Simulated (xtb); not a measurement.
xtb input:

```bash
xtb mol.xyz --gfn 2 --sp --chrg 2 --uhf 0
```
mol.xyz:
```
3

Sn     0.00019442    -0.00062559    -0.09401605
H      0.38164480     0.04040989     2.35103559
H     -0.39136591    -0.00913060     2.34976667
```

### Question
Predict the final energy.

### Answer
-1.92390 Eh (GFN2-xTB).
